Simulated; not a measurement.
The numbers below are computed, except where a source is named.
Question: Valence configurations of neutral hassium (all share [Rn]). Level of theory: scalar-relativistic Kohn-Sham, PBE, spin-polarised, spherical densities, point nucleus; open shells are filled with parallel spins first (spin-orbit coupling, left out, can overturn this in heavy ions) (a radial shooting solver on a logarithmic mesh with Libxc functionals). Order these by energy: 5f13.5 6d6.5 7s2; 5f14 6d6.5 7s1.5; 5f14 6d6 7s2; 5f14 6d5 7s2 7p1; 5f14 6d7 7s1; 5f13.5 6d6 7s2 7p0.5; 5f13 6d7 7s2; 5f12 6d7 7s2 7p1; 5f14 6d5.5 7s2 7p0.5; 5f14 6d8.

Answer: From the lowest, in eV above it: 5f14 6d6 7s2 0.000; 5f14 6d5.5 7s2 7p0.5 1.353; 5f14 6d6.5 7s1.5 1.464; 5f14 6d5 7s2 7p1 2.915; 5f14 6d7 7s1 2.951; 5f14 6d8 7.498; 5f13.5 6d6.5 7s2 19.890; 5f13.5 6d6 7s2 7p0.5 21.575; 5f13 6d7 7s2 40.864; 5f12 6d7 7s2 7p1 91.682. NIST lists [Rn] 5f14 6d6 7s2 as the ground configuration; this level of theory agrees among the configurations tried. The energies are those of spherical high-spin densities, not of single terms.

Cost: 10 timed runs behind this took 0.52 to 0.56 s of wall time each (median 0.54 s), on one thread (processor not recorded).
